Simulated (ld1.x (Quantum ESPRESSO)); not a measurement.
Values are calculated unless marked as measured or tabulated.
Pseudopotentials across the periodic table

Generated with ld1.x 7.5 (TM, RRKJ, ultrasoft, PAW), atompaw 4.2 or ONCVPSP 4.0.1. The cutoff is in Ry: for ld1.x and atompaw files where the sum of valence levels is converged to 10 mRy in a Bessel basis, for ONCV files where the hardest occupied wave has 1 mHa per electron of residual kinetic energy. The error is the largest all-electron minus pseudo excitation energy over each file’s own test configurations (ionisations up to +4, promotions, holes and added fractions of an electron), all of which were solved. The labels leave out finer settings (local radius, basis sizes, second energies), which also bear on the numbers. Spin-polarised tests are not counted. The rows are a selection from randomly drawn settings: files with unsolved tests, undetermined cutoffs or missed reference levels are left out.

A true bound ghost makes a file unfit for plane-wave use even where its test errors are small: the radial tests pick states by their node count and pass the ghost by.

| element | potential | cutoff (Ry) | largest error (meV) | bound ghosts |
| --- | --- | --- | --- | --- |
| O | ultrasoft, PW91, scalar-relativistic, rc 1.05/1.40/1.05 (spd), local smoothed, core correction yes, reference 2s2 2p4 | 35 | +413 | none |
| P | TM, PBE, non-relativistic, rc 1.50/1.20/1.55 (spd), local s, core correction yes, reference 3s2 3p3 | 70 | +45 | none |
| Ge | PAW, BP86, scalar-relativistic, rc 1.80/1.40/1.35 (spd), local smoothed, core correction yes, reference 3p6 3d10 4s2 4p1 | 80 | +36 | none |
| Ge | ultrasoft, PW91, scalar-relativistic, rc 1.55/2.65/2.40 (spd), local smoothed, core correction yes, reference 4s1.5 4p2.5 | 12 | -39 | none |
| Te | TM, PBE, fully relativistic, rc 1.35/1.70 (sp), local s, core correction no, reference 5s1 5p5 | 50 | +252 | p3/2, p1/2 |
| Po | TM semilocal, PBE, scalar-relativistic, rc 1.45/1.90/1.10 (spd), local s, core correction yes, reference 5d10 6s2 6p4 | 100 | -39 | none |

(1) Fill in the row for I: TM, PBE, scalar-relativistic, rc 1.25/1.85/1.75 (spd), local s, core correction no, reference 5s1.5 5p5.5.

Results:

(1) cutoff 120 Ry, largest error +148 meV, bound ghosts: p, d.

Time and hardware: 7 timed runs behind this took 0.64 to 3.8 s of wall time each (median 2.2 s), on one thread (processor not recorded).
